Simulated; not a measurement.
Ionisation ladder of carbon, from C to C5+. Each ion is in the ground configuration listed by NIST, and IE = E(next ion) - E(this ion), with E = 0 for the bare nucleus. Method: scalar-relativistic Kohn-Sham, r2SCAN, spin-unpolarised, spherical densities, finite nucleus; meta-GGA in the generalised Kohn-Sham scheme; Fermi nuclear charge, rms radius 2.4702 fm; computed with a radial shooting solver on a logarithmic mesh with Libxc functionals.

| species | configuration | E (hartree) | IE, Delta-SCF (eV) | -e(HOMO) (eV) | HOMO | <r> HOMO (bohr) | IE, NIST (eV) | kind | error (eV) |
|---|---|---|---|---|---|---|---|---|---|
| C | [He] 2s2 2p2 | -37.77071 | 10.734 | 5.247 | 2p | 1.80 | 11.260 | exp. | -0.526 |
| C+ | [He] 2s2 2p1 | -37.37624 | 23.727 | 16.755 | 2p | 1.51 | 24.383 | exp. | -0.656 |
| C2+ | [He] 2s2 | -36.50428 | 48.314 | 40.686 | 2s | 1.37 | 47.888 | exp. | +0.426 |
| C3+ | [He] 2s1 | -34.72876 | 62.725 | 55.976 | 2s | 1.29 | 64.494 | exp. | -1.769 |
| C4+ | [He] | -32.42367 | 402.33 | 361.52 | 1s | 0.267 | 392.09 | theory | +10.2 |
| C5+ | 1s1 | -17.63832 | 479.96 | 443.21 | 1s | 0.253 | 489.99 | theory | -10.0 |

Reference values: NIST Atomic Spectra Database (exp. = measured, semi-emp. = semi-empirical, theory = theoretical value adopted there). The ionisation energy per charge of the ion left behind rises most, in proportion, at C4+ ([He]), from 15.681 to 80.466 eV. Against the entries that are not theoretical the mean signed error is -2.3 % and the largest -4.7 %. Spin polarisation and multiplet splitting are left out, so open shells lie too high by an amount that depends on their filling.

Beside tabulated values, note that spin-unpolarised runs miss the spin-polarisation part of the exchange energy of open shells.

Cost: 6 timed runs behind this needed 0.02 to 3.4 s of wall time each (median 0.04 s), on one thread (processor not recorded).
